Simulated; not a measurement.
Question: These are the eigenvalues of the occupied orbitals of an atom or ion with whole-number occupations (eV). All-electron calculation, non-relativistic Kohn-Sham, PBEsol, spin-unpolarised, spherical densities, point nucleus. Program: a radial shooting solver on a logarithmic mesh with Libxc functionals.

orbital  eigenvalue
1s        -124430.5
2s        -22029.44
2p        -21390.13
3s        -5732.228
3p        -5411.749
3d        -4812.259
4s        -1515.458
4p        -1361.953
4d        -1074.058
4f        -670.5485
5s        -327.8597
5p        -264.5084
5d        -151.5338
6s         -41.6866
6p         -24.7892
5f         -16.9831
7s          -3.9559
7p          -1.8234

Which element is it, and in what charge state? The configuration may be excited.

Answer: Z = 102, nobelium, charge 0: No in [Rn] 5f14 7s1 7p1. The list shows which subshells hold electrons but not how many an open one holds; the 1s level, -4572.7 hartree, gives Z - s = 95.6 by -(Z - s)^2/2, which with screening narrows Z to a few neighbours, and the depths of the outer levels then fix element, charge and occupations together.

Timing: the run behind this took 0.15 s of wall time on one thread (processor not recorded).
